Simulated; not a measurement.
Basis sets compared for ScCl porphine (C20H12ClN4Sc). Charge 0, multiplicity 1. Geometry PBE-D4/def2-SVP. The program on 2 threads of AMD EPYC 7R13 on a shared host and a share (18 GiB) of an NVIDIA H100 80GB HBM3; times are rough, and most runs start from earlier orbitals.

```xyz
38

C     3.216   -0.440   -2.861
C     3.954   -0.090   -1.754
C     3.021    0.056   -0.656
C     3.361    0.446    0.651
C     2.478    0.674    1.720
C     2.862    1.155    3.032
C     1.704    1.283    3.764
C     0.613    0.880    2.899
C    -0.748    0.900    3.248
C    -1.837    0.593    2.415
C    -3.232    0.705    2.788
C    -3.971    0.355    1.681
C    -3.026    0.030    0.632
C    -3.368   -0.341   -0.680
C    -2.484   -0.587   -1.744
C    -2.878   -0.888   -3.105
C    -1.721   -1.016   -3.837
C    -0.619   -0.793   -2.923
C     0.741   -0.795   -3.277
C     1.831   -0.507   -2.438
N     1.740   -0.210   -1.095
N    -1.108   -0.543   -1.658
N    -1.738    0.175    1.104
N     1.110    0.508    1.667
H     3.571   -0.626   -3.881
H     5.037    0.068   -1.684
H     4.428    0.624    0.848
H     3.889    1.377    3.345
H     1.591    1.631    4.798
H    -0.988    1.222    4.272
H    -3.596    1.023    3.773
H    -5.062    0.329    1.575
H    -4.442   -0.413   -0.906
H    -3.914   -0.978   -3.455
H    -1.616   -1.231   -4.908
H     0.975   -1.012   -4.330
Sc    0.042   -0.675    0.185
Cl    0.182   -2.890    0.793
```

Single mean-field runs in def2-SVP, def2-TZVP are fitted with def2-universal-jkfit. The restricted singlet is unstable towards broken spin symmetry in Hartree–Fock (as tested in another run); at PBE-D4/def2-SVP, PBE-D4/def2-TZVP, PBE0-D4/def2-SVP, PBE0-D4/def2-TZVP this wasn't settled.

Binding counts from free atoms (C triplet, N quartet, H doublet, Sc doublet, Cl doublet) in the same basis, without a counterpoise term.

```json
{"level": "PBE-D4/def2-SVP", "functions": "445", "energy (Eh)": "-2207.0769", "HOMO (eV)": "-5.21", "LUMO (eV)": "-3.19", "binding per atom (eV)": "5.82", "wall time": "3.1 s"}
{"level": "PBE0-D4/def2-SVP", "functions": "445", "energy (Eh)": "-2207.1866", "HOMO (eV)": "-5.93", "LUMO (eV)": "-2.72", "binding per atom (eV)": "5.65", "wall time": "3.4 s"}
```

Q: Estimate the rows for PBE-D4/def2-TZVP, PBE0-D4/def2-TZVP.

A: 
| level | functions | energy (Eh) | HOMO (eV) | LUMO (eV) | binding per atom (eV) | wall time |
| --- | --- | --- | --- | --- | --- | --- |
| PBE-D4/def2-TZVP | 898 | -2208.3619 | -5.29 | -3.27 | – | 4.6 s |
| PBE0-D4/def2-TZVP | 898 | -2208.4638 | -5.97 | -2.76 | 5.55 | 4.6 s |
